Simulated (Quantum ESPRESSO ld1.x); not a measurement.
The numbers below are computed, except where a source is named.
At4+, configuration [Hg] 6p1.

Level of theory: Dirac Kohn-Sham, LDA (Slater exchange, VWN5 correlation), spin-unpolarised, spherical densities, point nucleus; open shells fill j = l - 1/2 first (ld1.x of Quantum ESPRESSO 7.5).

Energy parts (hartree):
total: -22912.20
kinetic: 27055.95
electron-nucleus: -58196.84
Hartree: 8630.95
exchange-correlation: -402.26

Orbitals (lengths in bohr, moments of r in powers of bohr):
orbital  occ.  eigenvalue (hartree)      <r^2>      <r>       <r^4>
1s1/2       2              -3517.92  0.0003252  0.01529   2.955e-07
2s1/2       2              -638.469   0.004855  0.06359  0.00004169
2p1/2       2              -614.124   0.003397  0.05197  0.00002436
2p3/2       4              -518.646   0.004573  0.06127  0.00004105
3s1/2       2              -156.908    0.03144   0.1654    0.001497
3p1/2       2              -145.878    0.02846   0.1560    0.001288
3p3/2       4              -124.358    0.03473   0.1729    0.001889
3d3/2       4              -106.382    0.02634   0.1498    0.001223
3d5/2       6              -101.854    0.02803   0.1549    0.001369
4s1/2       2              -38.1014     0.1491   0.3633     0.03203
4p1/2       2              -33.2672     0.1504   0.3633     0.03338
4p3/2       4              -27.8828     0.1806   0.3986     0.04792
4d3/2       4              -20.0428     0.1849   0.4002     0.05348
4d5/2       6              -19.0388     0.1950   0.4112     0.05940
4f5/2       6              -8.81023     0.2044   0.4149     0.07876
4f7/2       8              -8.57130     0.2101   0.4208     0.08319
5s1/2       2              -8.37206     0.6954   0.7881      0.6887
5p1/2       2              -6.63848     0.7810   0.8330      0.8888
5p3/2       4              -5.52943     0.9499   0.9187       1.319
5d3/2       4              -3.06002      1.361    1.091       2.917
5d5/2       6              -2.91242      1.448    1.126       3.309
5f5/2       0              -0.82832      6.172    2.284       67.89
5f7/2       0              -0.82168      6.319    2.313       70.79
6s1/2       2              -2.12806      3.656    1.812       18.93
6p1/2       1              -1.67653      4.610    2.033       30.44
6p3/2       0              -1.50318      5.503    2.223       43.03
7s1/2       0              -0.88928      14.65    3.633       292.6

The highest occupied level is 6p1/2 at -45.621 eV. Summed over all electrons, <r^2> = 39.51 bohr^2, which gives a Langevin (diamagnetic) susceptibility term of -31.3 x 10^-6 cm^3/mol.

Time and hardware: the calculation behind this needed 0.96 s of wall time on one thread of Intel Xeon at 2.6 GHz. The host was shared with other jobs.
